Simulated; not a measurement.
Values are calculated unless marked as measured or tabulated.
Q: The actinium ion Ac3+, configuration [Rn] (the NIST ground configuration). Level of theory: Dirac Kohn-Sham, PBE, spin-unpolarised, spherical densities, finite nucleus; Fermi nuclear charge, rms radius 5.6697 fm (a radial shooting solver on a logarithmic mesh with Libxc functionals). Some entries of the table are withheld. Estimate them.

| orbital | occ. | eigenvalue (hartree) | <r> (bohr) |
|---|---|---|---|
| 1s1/2 | 2 | -3924.054 | 0.01434 |
| 2s1/2 | 2 | -724.3656 | 0.05946 |
| 2p1/2 | 2 | -698.3163 | 0.04833 |
| 2p3/2 | 4 | -578.9007 | 0.05815 |
| 3s1/2 | 2 | -181.2051 | 0.1547 |
| 3p1/2 | 2 | -169.2475 | 0.1455 |
| 3p3/2 | 4 | -141.9814 | 0.1632 |
| 3d3/2 | 4 | -122.6020 | 0.1410 |
| 3d5/2 | 6 | -116.9757 | 0.1463 |
| 4s1/2 | 2 | -45.61692 | 0.3376 |
| 4p1/2 | 2 | -40.26174 | 0.3365 |
| 4p3/2 | 4 | -33.27754 | 0.3724 |
| 4d3/2 | 4 | -24.62437 | 0.3710 |
| 4d5/2 | 6 | -23.32926 | 0.3819 |
| 4f5/2 | 6 | -11.99126 | 0.3761 |
| 4f7/2 | 8 | -11.66507 | 0.3816 |
| 5s1/2 | 2 | -10.40515 | 0.7151 |
| 5p1/2 | 2 | -8.38631 | 0.7479 |
| 5p3/2 | 4 | -6.81960 | 0.8278 |
| 5d3/2 | 4 | -3.86651 | 0.9442 |
| 5d5/2 | 6 | -3.63938 | 0.9737 |
| 6s1/2 | 2 | -2.27167 | 1.592 |
| 6p1/2 | 2 | (1) | (2) |
| 6p3/2 | 4 | (3) | (4) |

A: 
(1) 6p1/2 eigenvalue (hartree): -1.70402
(2) 6p1/2 <r> (bohr): 1.778
(3) 6p3/2 eigenvalue (hartree): -1.44546
(4) 6p3/2 <r> (bohr): 1.984

Cost: the calculation behind this took 0.23 s on one thread (processor not recorded).
